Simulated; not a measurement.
Program: an electronic-structure code.

The input (input.yaml):

```yaml
crystal:
  lattice:
    - [0.0, 3.57, 3.57]
    - [3.57, 0.0, 3.57]
    - [3.57, 3.57, 0.0]
  atoms:
    - { symbol: C, position: [0.00951485, -0.00091431, 0.00758075] }
    - { symbol: C, position: [0.13125664, 0.12318477, 0.13506145] }
    - { symbol: C, position: [0.00288358, -0.00146209, 0.50905139] }
    - { symbol: C, position: [0.12736397, 0.12153691, 0.63519304] }
    - { symbol: C, position: [0.00184499, 0.49873142, 0.00717689] }
    - { symbol: C, position: [0.10210019, 0.63471059, 0.13770738] }
    - { symbol: C, position: [-0.00810191, 0.49983217, 0.51864095] }
    - { symbol: C, position: [0.1258603, 0.62532769, 0.6333288] }
    - { symbol: C, position: [0.50608792, -0.00147882, 0.00651663] }
    - { symbol: C, position: [0.64003814, 0.113234, 0.13201054] }
    - { symbol: C, position: [0.5045786, -0.003326, 0.51030962] }
    - { symbol: C, position: [0.6290484, 0.12281634, 0.63330921] }
    - { symbol: C, position: [0.52984634, 0.49410422, -0.00284784] }
    - { symbol: C, position: [0.63010481, 0.62466936, 0.13310498] }
    - { symbol: C, position: [0.50069573, 0.49680217, 0.50865364] }
    - { symbol: C, position: [0.6224248, 0.62428183, 0.63277027] }
    - { symbol: H, position: [0.31592445, 0.40275654, 0.2292791] }
total_charge: 1
basis:
  ecutwfc: 420.0
kpoints:
  mp_grid: { grid: [3, 3, 3] }
hamiltonian:
  xc: lda
  pseudopotentials: { kind: paw, paw: { folder: soft_1 } }
scf:
  occupations: { method: fermi_dirac, width: 0.02 }
  lower_state_search: "off"
  max_iter: 65
neb:
  images: 6
  f_tol: 0.05
  max_iterations: 8
  order_check: false
  climbing: immediate
  final_atoms:
    - { symbol: C, position: [0.00951485, -0.00091431, 0.00758075] }
    - { symbol: C, position: [0.13125664, 0.12318477, 0.13506145] }
    - { symbol: C, position: [0.00288358, -0.00146209, 0.50905139] }
    - { symbol: C, position: [0.12736397, 0.12153691, 0.63519304] }
    - { symbol: C, position: [0.00184499, 0.49873142, 0.00717689] }
    - { symbol: C, position: [0.10210019, 0.63471059, 0.13770738] }
    - { symbol: C, position: [-0.00810191, 0.49983217, 0.51864095] }
    - { symbol: C, position: [0.1258603, 0.62532769, 0.6333288] }
    - { symbol: C, position: [0.50608792, -0.00147882, 0.00651663] }
    - { symbol: C, position: [0.64003814, 0.113234, 0.13201054] }
    - { symbol: C, position: [0.5045786, -0.003326, 0.51030962] }
    - { symbol: C, position: [0.6290484, 0.12281634, 0.63330921] }
    - { symbol: C, position: [0.52984634, 0.49410422, -0.00284784] }
    - { symbol: C, position: [0.63010481, 0.62466936, 0.13310498] }
    - { symbol: C, position: [0.50069573, 0.49680217, 0.50865364] }
    - { symbol: C, position: [0.6224248, 0.62428183, 0.63277027] }
    - { symbol: H, position: [0.31592445, 0.40275654, 0.2292791] }
```

Launched with:

```bash
$ dft run input.yaml --threads 1 --pin off --max-ram 3072MiB --backend cpu --events-out ev --progress --plain --runs-dir out
```

Problem. What does the program answer?

Solution. The program refused the input.

```
Error: invalid value for `neb.final_atoms`: is identical to crystal.atoms — the two endpoints must differ for a path to exist
```

Time and hardware: the LDA path search behind this (17 atoms in its input) lasted 0.02 s of wall time on one thread of Arm Neoverse V2. The host was shared with other jobs. The program was a development build.
